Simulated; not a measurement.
The numbers below are computed, except where a source is named.
Ts, configuration [Rn] 5f14 6d10 7s2 7p5 (a chosen configuration; the ground configuration is not known).

Code: a radial shooting solver on a logarithmic mesh with Libxc functionals. Model: scalar-relativistic Kohn-Sham, PBE, spin-polarised, spherical densities, point nucleus; open shells are filled with parallel spins first (spin-orbit coupling, left out, can overturn this in heavy ions); hard spherical wall at 15 bohr.

Energy parts (eV):
| part | energy |
|---|---|
| total | -1447236.50 |
| kinetic | 2073630.00 |
| electron-nucleus | -4003476.27 |
| Hartree | 502966.06 |
| exchange-correlation | -20356.29 |

Orbitals (lengths in bohr, moments of r in powers of bohr; r(90%) holds 90 % of the orbital's charge):
orbital  occ.  eigenvalue (eV)      <r^2>   <1/r>       <r>  r(90%)
1s up       1        -220263.1  0.0001160   222.6  0.008819  0.0171
1s down     1        -220263.1  0.0001160   222.6  0.008819  0.0171
2s up       1        -45967.14   0.001682   52.08   0.03726  0.0594
2s down     1        -45967.13   0.001682   52.08   0.03726  0.0594
2p up       3        -32805.79   0.001901   33.36   0.03922  0.0647
2p down     3        -32805.78   0.001901   33.36   0.03922  0.0647
3s up       1        -12449.45    0.01113   18.04   0.09828   0.146
3s down     1        -12449.45    0.01113   18.04   0.09828   0.146
3p up       3        -8972.409    0.01423   13.09    0.1105   0.166
3p down     3        -8972.403    0.01423   13.09    0.1105   0.166
3d up       5        -7157.720    0.01229   11.66    0.1026   0.159
3d down     5        -7157.714    0.01229   11.66    0.1026   0.159
4s up       1        -3648.677    0.04979   7.781    0.2099   0.300
4s down     1        -3648.668    0.04979   7.781    0.2099   0.300
4p up       3        -2531.087    0.06632   5.984    0.2416   0.348
4p down     3        -2531.079    0.06632   5.984    0.2416   0.348
4d up       5        -1842.305    0.07176   5.321    0.2500   0.367
4d down     5        -1842.296    0.07176   5.321    0.2500   0.367
4f up       7        -1227.474    0.06412   4.943    0.2362   0.358
4f down     7        -1227.465    0.06412   4.943    0.2362   0.358
5s up       1        -1000.389     0.1890   3.683    0.4111   0.578
5s down     1        -1000.373     0.1890   3.683    0.4111   0.578
5p up       3        -625.6009     0.2643   2.890    0.4855   0.686
5p down     3        -625.5864     0.2643   2.890    0.4855   0.686
5d up       5        -370.1586     0.3348   2.476    0.5441   0.781
5d down     5        -370.1407     0.3348   2.476    0.5441   0.781
6s up       1        -210.0969     0.7385   1.719    0.8148    1.14
6s down     1        -210.0560     0.7385   1.719    0.8149    1.14
5f up       7        -139.8185     0.4512   2.066    0.6254   0.931
5f down     7        -139.7942     0.4511   2.066    0.6254   0.931
6p up       3        -102.8710      1.172   1.297     1.025    1.45
6p down     3        -102.8356      1.172   1.297     1.025    1.45
6d up       5         -31.1027      2.075  0.9596     1.352    1.97
6d down     5         -30.9888      2.062  0.9619     1.348    1.97
7s up       1         -25.4203      3.843  0.7014     1.853    2.65
7s down     1         -25.0662      3.812  0.7050     1.846    2.64
7p up       3          -6.3864      9.268  0.4421     2.849    4.23
7p down     2          -5.8455      9.448  0.4403     2.871    4.28
7d up       0           0.8804      60.34  0.1617     7.338    10.8
7d down     0           1.0047      64.86  0.1531     7.641    11.1
6f up       0           2.3738      94.23  0.1138     9.449    12.3
6f down     0           2.4146      95.91  0.1121     9.546    12.3

The highest occupied level is 7p down at -5.846 eV. Summed over all electrons, <r^2> = 97.54 bohr^2, which gives a Langevin (diamagnetic) susceptibility term of -77.3 x 10^-6 cm^3/mol. The pressure on the wall is 0.00000457 GPa. The density falls to 0.001 e/bohr^3 at r = 4.86 bohr.

Time and hardware: the run behind this took 0.51 s on one thread (processor not recorded).
